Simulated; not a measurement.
Species: Si+. Configuration: [He] 2s2 2p(1/2: 2, 3/2: 3) 3s2 3p(1/2: 2, 3/2: 0) (not the ground configuration).

Method: Dirac Kohn-Sham, relativistic LDA (MacDonald-Vosko exchange, VWN5 correlation), spin-unpolarised, spherical densities, finite nucleus; Fermi nuclear charge, rms radius 3.1224 fm; computed with a radial shooting solver on a logarithmic mesh with Libxc functionals.

Energy parts (hartree):
part                      energy
total                 -284.66316
kinetic                285.02562
electron-nucleus      -670.37508
Hartree                119.10358
exchange-correlation   -18.41729

Orbitals (lengths in bohr, moments of r in powers of bohr; <r^-3> diverges for s and p1/2; r(max) is where P^2 peaks; r(90%) holds 90 % of the orbital's charge):
orbital,occ.,eigenvalue (hartree),r(max),<1/r>,r(90%),<r^-3>,small-component weight
1s1/2,2,-66.70260,0.07290,13.59,0.200,-,2.44e-03
2s1/2,2,-6.14196,0.4497,2.642,0.872,-,3.66e-04
2p1/2,2,-4.62030,0.3771,2.553,0.858,-,3.48e-04
2p3/2,3,-4.59461,0.3787,2.540,0.861,51.57,3.46e-04
3s1/2,2,-0.81867,1.611,0.7290,2.85,-,5.90e-05
3p1/2,2,-0.52025,1.796,0.6220,3.36,-,4.54e-05
3p3/2,0,-0.51816,1.801,0.6199,3.37,4.220,4.52e-05

The highest occupied level is 3p1/2 at -14.157 eV. The density falls to 0.001 e/bohr^3 at r = 3.90 bohr. The electron density at the nucleus is 1899 e/bohr^3. Summed over all electrons, <r^2> = 21.82 bohr^2, which gives a Langevin (diamagnetic) susceptibility term of -17.3 x 10^-6 cm^3/mol.

The run behind this took 0.05 s of wall time on one thread (processor not recorded).
